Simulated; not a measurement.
Values are calculated unless marked as measured or tabulated.
Coulomb parameter of the 5f shell of the fermium ion Fm2+ in the model configuration [Rn] 5f11 7s1, as a second difference U = [E(n + 0.25) + E(n - 0.25) - 2 E(n)] / (0.25)^2 with all orbitals relaxed. "Bare": the charge of the atom changes with n. "Screened": the 7s shell takes up the change at fixed total charge, which measures U(5f,5f) + U(7s,7s) - 2 U(5f,7s). Code: a radial shooting solver on a logarithmic mesh with Libxc functionals. Model: Dirac Kohn-Sham, LDA (Slater exchange, Perdew-Wang correlation), spin-unpolarised, spherical densities, point nucleus; open shells are shared between the two j in proportion to 2j + 1.

case                  configuration  E - E(n) (eV)
start                 [Rn] 5f11 7s1          0.000
bare +0.25         [Rn] 5f11.25 7s1         -5.995
bare -0.25         [Rn] 5f10.75 7s1          6.928
screened +0.25  [Rn] 5f11.25 7s0.75         -1.832
screened -0.25  [Rn] 5f10.75 7s1.25          2.116

U(bare) = 14.932 eV, U(screened by 7s) = 4.547 eV.

Timing: 5 timed runs behind this needed 0.21 to 0.22 s of wall time each (median 0.21 s), on one thread (processor not recorded).
